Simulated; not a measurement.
Reactions of CH3FGaI, SMILES `F[CH2][GaH][I]`.

Program: an electronic-structure code. Geometries: PBE0-D4/def2-TZVP. ΔE: electronic, gas phase. CBS: MP2 limit from def2 TZ/QZ plus the TZ coupled-cluster correction, frozen cores. This one scheme is used for every species. DFT in def2-TZVPP. def2 core potentials past Kr. For Ga, I outer-core shells are correlated without core-valence functions, which leaves a few kJ/mol of doubt a bond. Scalar relativity is left out up to krypton. One conformer a species, not always the lowest.

```
                                                           reaction  ωB97X-V (eV)  PBE0-D4 (eV)  MP2/CBS(def2) (eV)  CCSD(T)/CBS(def2) (eV)
                             `F[CH2][GaH][I]` → `[CH3][Ga]([F])[I]`         -2.13         -2.11               -2.35                   -2.22
      `F[CH2][GaH][I]` + `FCC[SiH3]` → `[F][GaH][I]` + `FCCC[SiH3]`         -1.71         -1.67               -1.82                   -1.73
 `F[CH2][GaH][I]` + `C[SiH](F)S` → `F[CH2][GaH][SH]` + `C[SiH](F)I`          0.16          0.16                0.12                    0.13
         `F[CH2][GaH][I]` + `O[SiH2]O` → `O[SiH2]OCF` + `[GaH2][I]`          0.22          0.27                0.40                    0.34
                `F[CH2][GaH][I]` + H₂ → `[GaH2][I]` + fluoromethane         -0.47         -0.45               -0.37                   -0.42
`F[CH2][GaH][I]` + `C[SiH](O)F` → `[CH3][GaH][CH2]F` + `O[SiH](F)I`          0.78          0.79                0.73                    0.75
   `F[CH2][GaH][I]` + `[SiH3]S` → `S[SiH2][GaH][I]` + fluoromethane         -0.49         -0.62               -0.55                   -0.54
             `F[CH2][GaH][I]` + H–F → `[F][GaH][I]` + fluoromethane         -1.23         -1.12               -1.11                   -1.11
       `F[CH2][GaH][I]` + `CN[SiH3]` → `CN([SiH3])CF` + `[GaH2][I]`         -0.08         -0.05                0.01                    0.00
                    `F[CH2][GaH][I]` + H₂S → `F[CH2][GaH][SH]` + HI          0.40          0.41                0.46                    0.41
```

Largest T1 diagnostic: 0.013, for `F[CH2][GaH][SH]`.

Wall times of runs on species here (2 to 14 atoms): PBE0-D4/def2-TZVPP single point (23 runs), 0.05 to 5.5 s each; wB97X-V/def2-TZVPP single point (23 runs), 0.15 to 12 s each; PBE0-D4/def2-TZVP relaxation (23 runs), 0.15 s to 2.8 min each; CCSD(T)/def2-TZVPP single point (23 runs), 0.1 s to 9.1 min each; PBE0-D4/def2-TZVP vibrational analysis (18 runs), 0.15 s to 3.3 min each. They ran on 2 to 4 threads of various AMD EPYC, Arm Neoverse and Intel Xeon processors (where recorded). Some hosts were shared, and the program was a development build.
